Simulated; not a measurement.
Input (RI-MP2/def2-TZVPPD): A basis named .json is the Basis Set Exchange file of that set.

Input:
```yaml
crystal:
  periodic: [false, false, false]
  atoms:
    - {symbol: Ti, position_ang: [0.00000000, 0.00000000, 0.00000000]}
basis:
  gaussian:
    orbitals: def2-TZVPPD.json
    fitting: {mean_field: def2-universal-jkfit, correlation: def2-TZVPPD-RIFIT.json}
total_charge: -1
magnetization: {spin_polarized: true, initial_magnetization: 3}
correlation: {method: mp2, electrons: outside_noble_gas}
scf: {lower_state_search: full}
```

Output:

```
Functional definition: HF
integrals: 0.01 GiB planned
264 factors; integrals over basis functions are off by at most 2.6e-1 eV
225 factors; integrals over basis functions are off by at most 1.4e2 eV
mean field: 0.09 GiB planned
mean field evaluation 1: about -23056.5455 eV, gradient 3.9e1 eV
mean field evaluation 2: about -23012.5388 eV, gradient 1.3e2 eV
mean field evaluation 4: about -23066.6279 eV, gradient 5.5e1 eV
mean field evaluation 8: about -23080.8742 eV, gradient 3.8e0 eV
mean field evaluation 16: about -23084.8447 eV, gradient 2.0e-1 eV
mean field evaluation 32: about -23085.0051 eV, gradient 8.3e-3 eV
mean field evaluation 64: about -23085.6608 eV, gradient 1.1e-6 eV
mean field evaluation 96: about -23085.6604 eV, gradient 2.6e-1 eV
mean field evaluation 128: about -23085.6694 eV, gradient 7.6e-3 eV
mean field evaluation 160: about -23085.6836 eV, gradient 1.6e-2 eV
mean field evaluation 192: about -23085.4111 eV, gradient 1.2e-1 eV
mean field evaluation 224: about -23085.6797 eV, gradient 1.8e-1 eV
mean field evaluation 256: about -23083.1366 eV, gradient 4.4e0 eV
mean field evaluation 288: about -23085.6739 eV, gradient 7.4e-1 eV
mean field evaluation 320: about -23085.6702 eV, gradient 6.7e-3 eV
mean field evaluation 352: about -23085.6699 eV, gradient 9.0e-2 eV
mean field evaluation 384: about -23083.2443 eV, gradient 9.6e0 eV
mean field evaluation 416: about -23060.8202 eV, gradient 6.7e1 eV
mean field evaluation 448: about -23084.7228 eV, gradient 1.1e0 eV
mean field evaluation 480: about -23084.4315 eV, gradient 2.8e0 eV
mean field evaluation 512: about -23084.2553 eV, gradient 1.1e-1 eV
mean field evaluation 544: about -23084.2552 eV, gradient 3.2e-1 eV
mean field -23085.68368769 eV, -848.3832274841 hartree, gradient 1.9e-6 eV, S^2 4.037977; 39 other end points of the search recorded, 0 dependent functions left out
9 core orbitals not correlated
reference -23085.68368769 eV, -848.3832274841 hartree; 4, 1 occupied and 54, 57 virtual orbitals, 225 factors
second order -1.03161527 eV of doubles, -0.00000000 eV of singles
Total energy: -23086.71530295 eV, -848.4211386459 hartree
```

The determinant is spin-contaminated: <S^2> is 4.04 against 3.75 for a pure state.
